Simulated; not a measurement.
Input (SVWN5/def2-TZVPD):

Input:
```yaml
crystal:
  periodic: [false, false, false]
  atoms:
    - {symbol: Si, position_ang: [-0.26309224, -0.33452647, 0.36030131]}
    - {symbol: H, position_ang: [-1.07592726, -1.32984891, -0.45101478]}
    - {symbol: F, position_ang: [0.52880206, 0.66813551, -0.51035595]}
basis:
  gaussian:
    orbitals: def2-TZVPD
hamiltonian:
  xc: {name: SVWN5}
total_charge: 1
magnetization: {spin_polarized: true, initial_magnetization: 1}
output: {forces: true}
```

End of the output:

```
523 factors; their error is unknown
mean field: 0.22 GiB planned
mean field evaluation 1: about -10538.3435 eV, gradient 7.4e1 eV
mean field evaluation 2: about -10314.0937 eV, gradient 1.9e2 eV
mean field evaluation 4: about -10553.4488 eV, gradient 8.1e0 eV
mean field evaluation 8: about -10553.7657 eV, gradient 7.2e-2 eV
mean field evaluation 16: about -10553.7624 eV, gradient 7.0e-5 eV
mean field -10553.76241796 eV, -387.8436152631 hartree, gradient 7.0e-5 eV, S^2 0.752041; 0 other end points of the search recorded, 0 dependent functions left out
the calculation of the forces begins
reference -10553.76244962 eV, -387.8436164263 hartree; 12, 11 occupied and 80, 81 virtual orbitals, 523 factors
Total energy: -10553.76244962 eV, -387.8436164263 hartree
Atom 0 at    -0.263092    -0.334526     0.360301 Å, force     0.222785     0.273125     0.206092 eV/Å
Atom 1 at    -1.075927    -1.329849    -0.451015 Å, force    -0.153312    -0.186463    -0.216906 eV/Å
Atom 2 at     0.528802     0.668136    -0.510356 Å, force    -0.069473    -0.086662     0.010814 eV/Å
Dipole moment:    -0.413717    -0.521723     0.348752 e Å
```
